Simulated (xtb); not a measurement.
xtb input (GFN-FF):

```bash
xtb mol.xyz --gfnff --opt tight --chrg 1 --uhf 0
```
mol.xyz:
```
5

C     -0.57953066    -0.00171288    -0.00616437
C      0.67202206     0.00198625     0.00714819
H      1.75324261     0.00518195     0.01864896
H     -1.15674222     0.93590400    -0.02445489
H     -1.15144876    -0.94272618    -0.00009696
```

Output:

```
           -------------------------------------------------
          |                Calculation Setup                |
           -------------------------------------------------

          ==================== Thresholds ====================
          CN  :   150.00000
          rep :   500.00000
          disp:  2500.00000
          HB1 :   250.00000
          HB2 :   450.00000

          Pauling EN used:
          Z : 1  EN :  2.20
          Z : 6  EN :  2.55
          electric field strengths (au): 0.000

           -------------------------------------------------
          |           Force Field Initialization            |
           -------------------------------------------------

          distances ...
          ----------------------------------------
          generating topology and atomic info file ...
          pair mat ...
          computing topology distances matrix with Floyd-Warshall algo ...
          making topology EEQ charges ...
          #fragments for EEQ constrain: 1
          ----------------------------------------
          generating topology and atomic info file ...
          pair mat ...
          computing topology distances matrix with Floyd-Warshall algo ...
          making topology EEQ charges ...
          #fragments for EEQ constrain: 1
          rings ...
          # BATM   4
          # H in HB   3
          doing iterative Hueckel for 1 subsystem(s) ...

  atom   neighbors  erfCN metchar sp-hybrid imet pi  qest     coordinates
    1  C       3    2.78   0.00         2    0    1   0.025   -1.095154   -0.003237   -0.011649
    2  C       2    1.92   0.00         1    0    1   0.132    1.269938    0.003753    0.013508
    3  H       1    0.97   0.00         0    0    0   0.279    3.313148    0.009792    0.035241
    4  H       1    0.97   0.01         0    0    0   0.282   -2.185926    1.768602   -0.046213
    5  H       1    0.97   0.01         0    0    0   0.282   -2.175923   -1.781494   -0.000183

          #atoms :   5
          #bonds :   4
          #angl  :   4
          #tors  :   1
          #nmol  :   1
          #optfrag :   1
           -------------------------------------------------
          |                   G F N - F F                   |
          |          A general generic force-field          |
          |                  Version 1.0.3                  |
           -------------------------------------------------
          Number of HB bonds (bound hydrogen)     0
          Number of HB bonds (unbound hydrogen)   0
          Number of XB bonds                      0

[...]
   *** GEOMETRY OPTIMIZATION CONVERGED AFTER 8 ITERATIONS ***

------------------------------------------------------------------------
 total energy gain   :        -0.0071256 Eh       -4.4714 kcal/mol
 total RMSD          :         0.0690323 a0        0.0365 Å
 total power (kW/mol):        -2.3385340 (step)********** (real)
------------------------------------------------------------------------

 ANCopt (total)                0 d,  0 h,  0 min,  0.001 sec
 optimizer setup                ...        0 min,  0.000 sec (  8.393%)
 model hessian                  ...        0 min,  0.000 sec ( 15.866%)
 ANC generation                 ...        0 min,  0.000 sec (  7.489%)
 coordinate transformation      ...        0 min,  0.000 sec (  2.196%)
 single point calculation       ...        0 min,  0.000 sec ( 13.711%)
 optimization log               ...        0 min,  0.000 sec ( 13.419%)
 hessian update                 ...        0 min,  0.000 sec (  4.265%)
 rational function              ...        0 min,  0.000 sec ( 17.422%)

================
 final structure:
================
5
 xtb: 6.7.1 (edcfbbe)
C           -0.62404761410668       -0.00184446040303       -0.00663789132033
C            0.71392385279557        0.00211009984078        0.00759389403515
H            1.79809424443718        0.00531451488184        0.01912603893833
H           -1.17784947653317        0.93194534668802       -0.02462900301905
H           -1.17257797659290       -0.93889236100761       -0.00037210863409

 Bond Distances (Angstroems)
 ---------------------------
C1-C2=1.3381         C1-H4=1.0858         C1-H5=1.0858         C2-C1=1.3381         C2-H3=1.0842         H3-C2=1.0842
H4-C1=1.0858         H5-C1=1.0858
 C  H  Rav=1.0853 sigma=0.0007  Rmin=1.0842  Rmax=1.0858     3
 C  C  Rav=1.3381 sigma=0.0000  Rmin=1.3381  Rmax=1.3381     1

 selected bond angles (degree)
 --------------------
H4-C1-C2=120.51                H5-C1-C2=120.51                H5-C1-H4=118.99                H3-C2-C1=180.00

 selected dihedral angles (degree)
 ---------------------------------
H3-C2-C1-H4=  0.00            H3-C2-C1-H5=  0.00
           -------------------------------------------------
          |                Final Singlepoint                |
           -------------------------------------------------
         :::::::::::::::::::::::::::::::::::::::::::::::::::::
         ::                     SUMMARY                     ::
         :::::::::::::::::::::::::::::::::::::::::::::::::::::
         :: total energy               0.663361011431 Eh    ::
         :: gradient norm              0.000007374348 Eh/a0 ::
         ::.................................................::
         :: bond energy               -0.800110827646 Eh    ::
         :: angle energy               0.000015157016 Eh    ::
         :: torsion energy             0.000000000000 Eh    ::
         :: repulsion energy           0.030957825071 Eh    ::
         :: electrostat energy         1.433209428576 Eh    ::
         :: dispersion energy         -0.000710621130 Eh    ::
         :: HB energy                  0.000000000000 Eh    ::
         :: XB energy                  0.000000000000 Eh    ::
         :: bonded atm energy          0.000000049544 Eh    ::
         :: external energy            0.000000000000 Eh    ::
         :: add. restraining           0.000000000000 Eh    ::
         :: total charge               1.000000000000 e     ::
         :::::::::::::::::::::::::::::::::::::::::::::::::::::

           -------------------------------------------------
          |                Property Printout                |
           -------------------------------------------------

molecular dipole:
                 x           y           z       tot (Debye)
 q only:       -0.131      -0.000      -0.001       0.334
           -------------------------------------------------
          |                Geometry Summary                 |
           -------------------------------------------------

      molecular mass/u    :       27.0452940
   center of mass at/Å    :        0.0193291       0.0000571       0.0002056
  moments of inertia/u·Å² :        0.1764224E+01   0.1683408E+02   0.1859830E+02
rotational constants/cm⁻¹ :        0.9555267E+01   0.1001399E+01   0.9064069E+00

 * 3 selected distances

     #   Z          #   Z                                           value/Å
     1   6 C        2   6 C                                       1.3380531 (max)
     1   6 C        4   1 H                                       1.0858102
     1   6 C        5   1 H                                       1.0858102 (min)

 * 2 distinct bonds (by element types)

   Z      Z             #   av. dist./Å        max./Å        min./Å
   1 H    6 C           2     1.0858102     1.0858102     1.0858102
   6 C    6 C           1     1.3380531     1.3380531     1.3380531

optimized geometry written to: xtbopt.xyz

           -------------------------------------------------
          | TOTAL ENERGY                0.663361011431 Eh   |
          | GRADIENT NORM               0.000007374348 Eh/α |
           -------------------------------------------------
########################################################################
[WARNING] Runtime exception occurred
-1- gfnff_setup: Could not read topology file.
########################################################################

------------------------------------------------------------------------
------------------------------------------------------------------------
Note: The following floating-point exceptions are signalling: IEEE_UNDERFLOW_FLAG IEEE_DENORMAL
normal termination of xtb
 total:
 SCF:
 ANC optimizer:
```
